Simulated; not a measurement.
System: C4H5N, charge 0, singlet. C4H5N (SMILES C1CC1C#N).
B3LYP-D3(BJ)/def2-TZVP minimum from the program:
```xyz
10

N      2.2268    -0.3134    -0.1164
C      1.1278    -0.1654     0.1937
C     -0.2436     0.0196     0.5676
C     -1.3351    -0.5560    -0.3127
C     -1.1252     0.9212    -0.2737
H     -0.4149     0.0158     1.6357
H     -1.0197    -1.0929    -1.1956
H     -2.1933    -0.9734     0.1946
H     -0.6663     1.3939    -1.1299
H     -1.8370     1.5341     0.2608
```
Charge 0, spin multiplicity 1.

Total energies in hartree. UHF or UKS for unpaired electrons; spin-orbit terms are left out. Correlated methods leave the cores frozen. No relativity. Where a partner has so few electrons that a lower coupled-cluster level is exact, that level stands in.

```tsv
species	HF/cc-pVTZ	CCSD(T)/cc-pVTZ	HF/cc-pVQZ	CCSD(T)/cc-pVQZ	CCSD(T)/cc-pVDZ	CCSDT(Q)/cc-pVDZ
1: C4H5N (cyclopropanecarbonitrile, SMILES N#CC1CC1)	-208.86453	-209.76482	-208.87804	-209.82469	-209.55895	-209.56189
2: N (quartet)	-54.40069	-54.51471	-54.40372	-54.52482	-54.47850	-54.47866
3: C (triplet)	-37.69157	-37.78076	-37.69331	-37.78654	-37.76038	-37.76071
4: H (doublet)	-0.49981	-0.49981	-0.49995	-0.49995	-0.49928	-0.49928
```

Problem. Work out the atomisation energy (electronic, to ground-state atoms) in kcal/mol: take Hartree-Fock from cc-pVQZ, extrapolate the CCSD(T) correlation energy as X^-3 (X = 3, 4), and add CCSDT(Q) - CCSD(T) in cc-pVDZ. 1 hartree = 627.51 kcal/mol.

Solution. 
Species 1: correlation (64·(-0.94665) - 27·(-0.90029))/37 = -0.98048; step -0.00294; E1 = -208.87804 + (-0.98048) + (-0.00294) = -209.86146
Species 2: correlation (64·(-0.12110) - 27·(-0.11402))/37 = -0.12627; step -0.00016; E2 = -54.40372 + (-0.12627) + (-0.00016) = -54.53015
Species 3: correlation (64·(-0.09323) - 27·(-0.08919))/37 = -0.09618; step -0.00033; E3 = -37.69331 + (-0.09618) + (-0.00033) = -37.78982
Species 4: correlation (64·(0.00000) - 27·(0.00000))/37 = 0.00000; step +0.00000; E4 = -0.49995 + (0.00000) + (+0.00000) = -0.49995
-1·E1 +1·E2 +4·E3 +5·E4 = 1.67228 hartree = 1049.4 kcal/mol.
